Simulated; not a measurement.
S-phenylthianthrenium salts: binding per atom (eV) at several levels, gas phase, relaxed structures. Binding counts from free atoms in the multiplicity of their measured ground term, without zero-point energy. The structures are stationary points that may keep the symmetry of their start. Correlated methods freeze inner cores and use unrestricted references for open shells.

```
                                            species    state         geometry  PBE-D4/def2-SVP  PBE0-D4/def2-SVP  MP2/def2-SVP
        S-phenylthianthrenium hydroxide (C18H14OS2)  singlet  PBE-D4/def2-SVP             5.29              5.16          4.92
S-phenylthianthrenium bistriflimide (C20H13F6NO4S4)  singlet  PBE-D4/def2-SVP             5.07              4.88          4.65
```

Q: Estimate the rows for S-phenylthianthrenium trifluoroacetate (C20H13F3O2S2) (singlet, r2SCAN-D4/def2-SVP geometry).

A: 
| species | state | geometry | PBE-D4/def2-SVP | PBE0-D4/def2-SVP | MP2/def2-SVP |
| --- | --- | --- | --- | --- | --- |
| S-phenylthianthrenium trifluoroacetate (C20H13F3O2S2) | singlet | r2SCAN-D4/def2-SVP | 5.39 | 5.23 | 5.01 |

Time and hardware: 19 timed runs behind this (inputs of 35 to 48 atoms) needed 3 s to 7.8 min of wall time each (median 18 s), on one NVIDIA H100 GPU, with 2 threads of AMD EPYC 7R13. The hosts and some GPUs were shared, so the times are rough. The program was a development build.
